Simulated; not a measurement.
Relaxation of C₂H₆BN (10 atoms, charge 0, multiplicity 1), to a largest force component of 0.02 eV/Å in at most 50 steps.

Method: RKS B3LYP-D4/6-31G.

```xyz
10
Properties=species:S:1:pos:R:3
B 0.791 1.526 -0.648
C -0.378 1.081 -0.034
N -0.865 -0.218 0.247
C 0.107 -1.274 0.098
H 1.704 1.964 -1.187
H -1.101 1.844 0.253
H -1.333 -0.263 1.146
H 0.983 -1.160 0.755
H -1.191 -0.606 -0.661
H -0.368 -2.233 0.304
```

Problem. Where does it end, and by what steps?

Solution. The forces met the threshold. Limits of this set-up: no polarisation functions. After 12 steps the energy has fallen by 3.960 eV; H10 moved furthest, 1.40 Å. Joined: B1–C4.

| step | energy less start (eV) | largest force component (eV/Å) | accepted |
| --- | --- | --- | --- |
| 0 | 0.0000 | 3.789 | yes |
| 1 | -0.7941 | 2.117 | yes |
| 2 | -1.5645 | 1.529 | yes |
| 3 | -2.1156 | 1.617 | yes |
| 4 | -2.7627 | 1.699 | yes |
| 5 | -3.3321 | 1.481 | yes |
| 6 | -3.6180 | 2.520 | yes |
| 7 | -3.8691 | 0.789 | yes |
| 8 | -3.9448 | 0.268 | yes |
| 9 | -3.9558 | 0.298 | yes |
| 10 | -3.9597 | 0.073 | yes |
| 11 | -3.9596 | 0.106 | no |
| 12 | -3.9601 | 0.016 | yes |

```xyz
10
Properties=species:S:1:pos:R:3
B 0.807 0.755 -0.436
C -0.534 1.212 -0.120
N -1.020 -0.180 0.352
C 0.413 -0.756 0.035
H 1.818 1.219 -0.859
H -1.251 2.022 -0.080
H -1.278 -0.263 1.342
H 0.839 -1.174 0.955
H -1.763 -0.618 -0.206
H 0.317 -1.556 -0.708
```

Run time: 46 s on 1 thread of Intel(R) Xeon(R) Processor @ 2.70GHz, with other jobs on the host, peak memory 0.14 GiB.
